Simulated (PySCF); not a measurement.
## Steps of a relaxation of [La(OCH3)4]−

[La(OCH3)4]− (singlet). PySCF 2.14.0, RKS PBE0, La lcecp-1-SVP with ECP46, O def2-SVP, C def2-SVP, H def2-SVP; non-relativistic Hamiltonian with scalar-relativistic core potentials where named; density fitting; no spin-orbit coupling. Origin of the start: template. Columns: position (Å) and force (eV/Å). Energies are counted from the last step; some of the 6 steps are shown. Forces carry noise of the integration grid, about 0.01 to 0.03 eV/Å.

Run from Python with OMP_NUM_THREADS=4. Where DIIS fails, smearing, a level shift and second-order steps follow.
It took 3.8 min on 4 threads of AMD EPYC (Zen 3) (shared host), from the converged density of the start.

```xyz
21
step 0  E = 0.787 eV
La    0.0000    0.0000    0.0000     0.00    0.00    0.00
O     1.2415    1.2415    1.2415     1.73    1.73    1.72
C     2.0556    2.0556    2.0556    -1.65   -1.65   -1.65
H     2.6849    2.6849    1.4262     0.56    0.56   -0.08
H     1.4262    2.6849    2.6849    -0.08    0.56    0.56
H     2.6849    1.4262    2.6849     0.56   -0.08    0.56
O    -1.2415   -1.2415    1.2415    -1.73   -1.73    1.72
C    -2.0556   -2.0556    2.0556     1.65    1.65   -1.65
H    -2.6849   -2.6849    1.4262    -0.56   -0.56   -0.08
H    -1.4262   -2.6849    2.6849     0.08   -0.56    0.56
H    -2.6849   -1.4262    2.6849    -0.56    0.08    0.56
O     1.2415   -1.2415   -1.2415     1.72   -1.72   -1.73
C     2.0556   -2.0556   -2.0556    -1.65    1.65    1.65
H     1.8458   -1.8458   -3.1044     0.13   -0.13   -0.78
H     3.1044   -1.8458   -1.8458     0.78   -0.13   -0.13
H     1.8458   -3.1044   -1.8458     0.13   -0.78   -0.13
O    -1.2415    1.2415   -1.2415    -1.72    1.72   -1.73
C    -2.0556    2.0556   -2.0556     1.65   -1.65    1.65
H    -1.8458    1.8458   -3.1044    -0.13    0.13   -0.78
H    -3.1044    1.8458   -1.8458    -0.78    0.13   -0.13
H    -1.8458    3.1044   -1.8458    -0.13    0.78   -0.13
```

```xyz
21
step 2  E = 0.035 eV
La    0.0000    0.0000    0.0000     0.00    0.00    0.00
O     1.2835    1.2835    1.2831     0.08    0.08    0.07
C     2.0625    2.0625    2.0624     0.18    0.18    0.18
H     2.7392    2.7392    1.4812     0.00    0.00    0.05
H     1.4811    2.7391    2.7390     0.05    0.00    0.00
H     2.7391    1.4811    2.7390     0.00    0.05    0.00
O    -1.2835   -1.2835    1.2831    -0.08   -0.08    0.07
C    -2.0625   -2.0625    2.0624    -0.18   -0.18    0.18
H    -2.7392   -2.7392    1.4812     0.00    0.00    0.05
H    -1.4811   -2.7391    2.7390    -0.05    0.00    0.00
H    -2.7391   -1.4811    2.7390     0.00   -0.05    0.00
O     1.2831   -1.2831   -1.2835     0.07   -0.07   -0.07
C     2.0623   -2.0623   -2.0624     0.18   -0.18   -0.18
H     1.9002   -1.9002   -3.1583     0.03   -0.03    0.02
H     3.1582   -1.9001   -1.9002    -0.02   -0.03   -0.03
H     1.9001   -3.1582   -1.9002     0.03    0.02   -0.03
O    -1.2831    1.2831   -1.2835    -0.07    0.07   -0.07
C    -2.0623    2.0623   -2.0624    -0.18    0.18   -0.18
H    -1.9002    1.9002   -3.1583    -0.03    0.03    0.02
H    -3.1582    1.9001   -1.9002     0.02    0.03   -0.03
H    -1.9001    3.1582   -1.9002    -0.03   -0.02   -0.03
```

```xyz
21
step 3  E = 0.005 eV
La    0.0000    0.0000    0.0000     0.00    0.00    0.00
O     1.2940    1.2940    1.2933     0.06    0.06    0.06
C     2.0759    2.0759    2.0757     0.10    0.10    0.10
H     2.7545    2.7545    1.4988    -0.03   -0.03    0.01
H     1.4986    2.7543    2.7542     0.01   -0.03   -0.03
H     2.7543    1.4986    2.7542    -0.03    0.01   -0.03
O    -1.2940   -1.2940    1.2933    -0.06   -0.06    0.06
C    -2.0759   -2.0759    2.0757    -0.10   -0.10    0.10
H    -2.7545   -2.7545    1.4988     0.03    0.03    0.01
H    -1.4986   -2.7543    2.7542    -0.01    0.03   -0.03
H    -2.7543   -1.4986    2.7542     0.03   -0.01   -0.03
O     1.2934   -1.2934   -1.2939     0.06   -0.06   -0.06
C     2.0756   -2.0756   -2.0758     0.10   -0.10   -0.10
H     1.9169   -1.9169   -3.1728     0.00    0.00    0.04
H     3.1726   -1.9167   -1.9168    -0.04    0.00    0.00
H     1.9167   -3.1726   -1.9168     0.00    0.04    0.00
O    -1.2934    1.2934   -1.2939    -0.06    0.06   -0.06
C    -2.0756    2.0756   -2.0758    -0.10    0.10   -0.10
H    -1.9169    1.9169   -3.1728     0.00    0.00    0.04
H    -3.1726    1.9167   -1.9168     0.04    0.00    0.00
H    -1.9167    3.1726   -1.9168     0.00   -0.04    0.00
```

Problem. Where does the relaxation end?

Solution. It converges at step 5 in C2v:
```xyz
21
step 5  E = 0
La    0.0000    0.0000   -0.0001
O     1.3005    1.3005    1.2996
C     2.0838    2.0838    2.0836
H     2.7605    2.7605    1.5053
H     1.5049    2.7602    2.7602
H     2.7602    1.5049    2.7602
O    -1.3005   -1.3005    1.2996
C    -2.0838   -2.0838    2.0836
H    -2.7605   -2.7605    1.5053
H    -1.5049   -2.7602    2.7602
H    -2.7602   -1.5049    2.7602
O     1.2997   -1.2997   -1.3005
C     2.0834   -2.0834   -2.0837
H     1.9232   -1.9232   -3.1786
H     3.1783   -1.9229   -1.9230
H     1.9229   -3.1783   -1.9230
O    -1.2997    1.2997   -1.3005
C    -2.0834    2.0834   -2.0837
H    -1.9232    1.9232   -3.1786
H    -3.1783    1.9229   -1.9230
H    -1.9229    3.1783   -1.9230
```

Problem. How did the contacts change?

Solution. 
| contact | start (Å) | end (Å) |
| --- | --- | --- |
| La1–O2 (OCH3) | 2.150 | 2.252 |
| La1–O7 (OCH3) | 2.150 | 2.252 |
| La1–O12 (OCH3) | 2.150 | 2.252 |
| La1–O17 (OCH3) | 2.150 | 2.252 |


No frequency check is given that shows the relaxed geometry to be a minimum.
